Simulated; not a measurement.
All-electron atom: Bh XV in [Xe] 4f14 5d9 5f13 6s2 6p1 (not the ground configuration).

Calculated with a radial shooting solver on a logarithmic mesh with Libxc functionals: scalar-relativistic Kohn-Sham, PBEsol, spin-polarised, spherical densities, finite nucleus; open shells are filled with parallel spins first (spin-orbit coupling, left out, can overturn this in heavy ions); Fermi nuclear charge, rms radius 5.97 fm (estimated from 0.836 A^(1/3) + 0.57 fm).

Energy parts (eV):
part                       energy
total                 -1126668.59
kinetic                1437175.45
electron-nucleus      -2930726.48
Hartree                 383372.69
exchange-correlation    -16490.24

Orbitals (lengths in bohr, moments of r in powers of bohr; <r^-3> diverges for s and p1/2):
orbital  occ.  eigenvalue (eV)  <r^-3>      <r>
1s up       1        -170075.4       -  0.01069
1s down     1        -170075.3       -  0.01069
2s up       1        -34068.37       -  0.04484
2s down     1        -34067.99       -  0.04484
2p up       3        -26469.39   93210  0.04412
2p down     3        -26469.01   93210  0.04412
3s up       1        -9195.304       -   0.1165
3s down     1        -9194.834       -   0.1165
3p up       3        -7152.391   24050   0.1247
3p down     3        -7151.889   24050   0.1247
3d up       5        -5786.506    2258   0.1146
3d down     5        -5785.969    2258   0.1146
4s up       1        -2735.359       -   0.2489
4s down     1        -2734.801       -   0.2489
4p up       3        -2072.407    6838   0.2757
4p down     3        -2071.897    6838   0.2756
4d up       5        -1551.883   601.5   0.2845
4d down     5        -1551.305   601.6   0.2844
4f up       7        -1050.092   140.7   0.2717
4f down     7        -1049.435   140.7   0.2716
5s up       1        -859.8303       -   0.4949
5s down     1        -858.0054       -   0.4946
5p up       3        -640.6708    1905   0.5657
5p down     3        -638.6091    1907   0.5655
5d up       5        -453.4821   147.5   0.6379
5d down     4        -451.3235   147.7   0.6376
5f up       7        -278.0259   25.28   0.7568
5f down     6        -275.7878   25.33   0.7563
6s up       1        -328.7880       -   0.9779
6s down     1        -326.4982       -   0.9778
6p up       1        -261.9840   487.9    1.139
6p down     0        -259.7096   486.8    1.141

The highest occupied level is 6p up at -261.98 eV. Spin moment in Bohr magnetons: 3. The density falls to 0.001 e/bohr^3 at r = 2.16 bohr. The spin density at the nucleus is -92.07 e/bohr^3 (1s -12.27, 2s -17.65, 3s -5.16, 4s 25.50, 5s -67.21, 6s -15.29).

Cost: the run behind this took 0.26 s (wall time) on one thread (processor not recorded).
